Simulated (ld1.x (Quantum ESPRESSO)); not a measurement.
# Pseudopotential generation for neodymium: TM, PBEsol, scalar-relativistic.

Nd (Z = 60), norm-conserving Troullier–Martins (Kleinman–Bylander form), made with ld1.x (Quantum ESPRESSO) 7.5 (PBEsol, scalar-relativistic). Core [Kr] 4d10 5s2, reference 4f4 5p6 5d0 6s1 6p0 (charge +1). Waves: 6s (bound): rc 3.25 bohr; 5d (bound, empty): rc 2.75 bohr; 4f (bound): rc 1.75 bohr; 5p (bound): rc 2.50 bohr. Local part: the p channel. Core correction: Bessel-smoothed model core, default radius (core density twice the valence density).

All-electron outer shells of the reference configuration (PBEsol, scalar-relativistic, ld1.x):

| shell | level (eV) | outermost node (bohr) | outermost maximum (bohr) |
| --- | --- | --- | --- |
| 4d | -122.47 | 0.29 | 0.62 |
| 5s | -46.47 | 0.72 | 1.32 |
| 5p | -28.07 | 0.77 | 1.50 |
| 6s | -8.20 | 1.76 | 3.55 |
| 4f | -7.70 | – | 0.67 |
| 5d | -7.33 | 0.88 | 2.16 |
| 6p | -5.21 | 2.10 | 4.45 |

Results:

```json
{"Cutoffs needed": "140 Ry and 180 Ry (the cutoffs (Ry, on a coarse ladder) from which the occupation-weighted sum of valence levels, in a spherical-Bessel basis at the reference potential, stays within 10 and 1 mRy of its value at 400 Ry)", "Ghost test": "ghost state, extra bound levels that the all-electron valence spectrum of the same l lacks: s at -22.4 eV; a true bound ghost makes a file unfit for plane-wave use (spherical-Bessel basis up to 400 Ry, 20 bohr box)", "Configuration tests": "3 of 7 tests not solved or not reliable; not counted: 4f4 5p6 5d0 6s2 6p0 (solver errors, printed error -925 eV); 4f4 5p6 5d0 6s1 6p1 (solver errors, printed error -2.9 eV); 4f3 5p6 5d0 6s2 6p0 (solver errors, printed error -924 eV)"}
```

Generation and tests took about 6 s on one core of a shared server CPU.
